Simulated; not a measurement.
Geometry optimisation, DFT PBE, scalar-relativistic, plane waves, PAW.

Input file:

```yaml
crystal:
  lattice:
    - [10.04, 0.0, 0.0]
    - [-5.02, 8.694895, 0.0]
    - [0.0, 0.0, 11.0]
  atoms:
    - { symbol: B, position: [0.0, 0.0, 0.0909091] }
    - { symbol: "N", position: [0.1666667, 0.0833333, 0.0909091] }
    - { symbol: B, position: [0.0, 0.25, 0.0909091] }
    - { symbol: "N", position: [0.1666667, 0.3333333, 0.0909091] }
    - { symbol: B, position: [0.0, 0.5, 0.0909091] }
    - { symbol: "N", position: [0.1666667, 0.5833333, 0.0909091] }
    - { symbol: B, position: [0.0, 0.75, 0.0909091] }
    - { symbol: "N", position: [0.1666667, 0.8333333, 0.0909091] }
    - { symbol: B, position: [0.25, 0.0, 0.0909091] }
    - { symbol: "N", position: [0.4166667, 0.0833333, 0.0909091] }
    - { symbol: B, position: [0.25, 0.25, 0.0909091] }
    - { symbol: "N", position: [0.4166667, 0.3333333, 0.0909091] }
    - { symbol: B, position: [0.25, 0.5, 0.0909091] }
    - { symbol: "N", position: [0.4166667, 0.5833333, 0.0909091] }
    - { symbol: B, position: [0.25, 0.75, 0.0909091] }
    - { symbol: "N", position: [0.4166667, 0.8333333, 0.0909091] }
    - { symbol: B, position: [0.5, 0.0, 0.0909091] }
    - { symbol: "N", position: [0.6666667, 0.0833333, 0.0909091] }
    - { symbol: B, position: [0.5, 0.25, 0.0909091] }
    - { symbol: "N", position: [0.6666667, 0.3333333, 0.0909091] }
    - { symbol: B, position: [0.5, 0.5, 0.0909091] }
    - { symbol: "N", position: [0.6666667, 0.5833333, 0.0909091] }
    - { symbol: B, position: [0.5, 0.75, 0.0909091] }
    - { symbol: "N", position: [0.6666667, 0.8333333, 0.0909091] }
    - { symbol: B, position: [0.75, 0.0, 0.0909091] }
    - { symbol: "N", position: [0.9166667, 0.0833333, 0.0909091] }
    - { symbol: B, position: [0.75, 0.25, 0.0909091] }
    - { symbol: "N", position: [0.9166667, 0.3333333, 0.0909091] }
    - { symbol: B, position: [0.75, 0.5, 0.0909091] }
    - { symbol: "N", position: [0.9166667, 0.5833333, 0.0909091] }
    - { symbol: B, position: [0.75, 0.75, 0.0909091] }
    - { symbol: "N", position: [0.9166667, 0.8333333, 0.0909091] }
    - { symbol: B, position: [0.3014543, 0.607749, 0.2209091], spin: 1.0 }
magnetization:
  spin_polarized: true
basis:
  ecutwfc: 420.0
kpoints:
  mp_grid: { grid: [2, 2, 1] }
hamiltonian:
  xc: pbe
scf:
  occupations: { method: fermi_dirac, width: 0.02 }
  lower_state_search: "off"
relax:
  f_tol: 0.03
  max_steps: 60
  adjacent_minimum: "off"
```

Launched with:

```bash
$ dft run input.yaml --threads 4 --pin off --max-ram 10240MiB --backend cpu --events-out ev --progress --plain --runs-dir out
```

Q: Where does it end, and by what steps?

A: It converged. Limits of this set-up: slab without dipole correction, a typed lattice constant that wasn't relaxed here. After 14 steps the energy has fallen by 1.128 eV; B33 moved furthest, 1.01 Å.

| step | energy less start (eV) | largest force component (eV/Å) | accepted |
| --- | --- | --- | --- |
| 0 | 0.0000 | 3.090 | yes |
| 1 | -0.5527 | 1.820 | yes |
| 2 | -0.7814 | 0.513 | yes |
| 3 | -0.8615 | 0.135 | yes |
| 4 | -0.8991 | 0.225 | yes |
| 5 | -0.9480 | 0.427 | yes |
| 6 | -1.0151 | 0.511 | yes |
| 7 | -1.0755 | 0.419 | yes |
| 8 | -1.0012 | 1.032 | no |
| 9 | -1.1151 | 0.365 | yes |
| 10 | -1.1187 | 0.345 | yes |
| 11 | -1.1127 | 0.310 | no |
| 12 | -1.1261 | 0.061 | yes |
| 13 | -1.1273 | 0.037 | yes |
| 14 | -1.1276 | 0.009 | yes |

```xyz
33
Lattice="10.0400 0.0000 0.0000 -5.0200 8.6949 0.0000 0.0000 0.0000 11.0000" Properties=species:S:1:pos:R:3
B 0.027 0.014 0.903
N 1.282 0.735 0.903
B -1.214 2.183 1.019
N 0.033 2.889 1.089
B -2.526 4.348 1.049
N -1.263 5.105 1.257
B -3.745 6.538 0.919
N -2.488 7.264 0.931
B 2.534 0.022 0.915
N 3.792 0.737 0.940
B 1.281 2.183 0.988
N 2.540 2.909 0.988
B 0.086 4.326 1.406
N 1.304 5.090 1.089
B -1.239 6.577 1.049
N 0.024 7.258 1.032
B 5.047 0.017 0.968
N 6.301 0.737 0.952
B 3.788 2.188 0.950
N 5.047 2.910 0.940
B 2.540 4.362 0.989
N 3.794 5.086 0.904
B 1.292 6.524 1.019
N 2.537 7.259 0.925
B 7.558 0.012 0.930
N 8.811 0.737 0.925
B 6.298 2.184 0.968
N 7.556 2.913 1.032
B 5.037 4.357 0.915
N 6.294 5.086 0.931
B 3.791 6.533 0.904
N 5.046 7.259 0.890
B -0.868 4.875 2.810
```

Whether the end is a true minimum wasn't checked by a vibrational analysis.

The run took 2.2 min on 4 threads of INTEL(R) XEON(R) PLATINUM 8581C CPU @ 2.10GHz (Emerald Rapids) (shared host), peak memory 2.4 GiB.
